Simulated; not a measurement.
C₃H₄SSe, SMILES `CSC#C[SeH]`. Total charge 0; spin multiplicity 1.

```xyz
9

C    -1.022    1.635    0.460
S    -0.659    0.923   -1.164
C     0.337   -0.345   -0.766
C     1.053   -1.301   -0.545
Se    2.284   -2.587   -0.228
H    -0.105    1.974    0.938
H    -1.535    0.908    1.087
H    -1.677    2.488    0.275
H     1.325   -3.695   -0.057
```

Problem. List the harmonic frequencies (cm⁻¹, unscaled) at PBE0-D4/def2-TZVP. (Best estimate.)

Solution. The program gave: 87, 115, 160, 210, 271, 361, 401, 452, 713, 850, 933, 964, 990, 1340, 1453, 1470, 2179, 2385, 3067, 3164, 3173.

Problem. Is this a minimum?

Solution. Yes, all 21 modes are real.

Problem. Give the ideal-gas thermochemistry at 298.15 K and 1 bar (rigid rotor, harmonic oscillator; point group C1, symmetry number 1).

Solution. Zero-point energy 148.0 kJ/mol; H(298) − E = 169.3 kJ/mol; entropy 360.2 J/(mol·K), of which translation 171.4, rotation 118.5, vibration 70.3; G(298) − E = 61.9 kJ/mol. Modes under 100 cm⁻¹ are hindered rotations or soft bends, so the harmonic entropy is rough.

Wall times of runs on this molecule (9 atoms): PBE0-D4/def2-TZVP relaxation, 37 s; PBE0-D4/def2-TZVP vibrational analysis, 2.4 min. They ran on 4 threads (processor not recorded). The program was a development build.
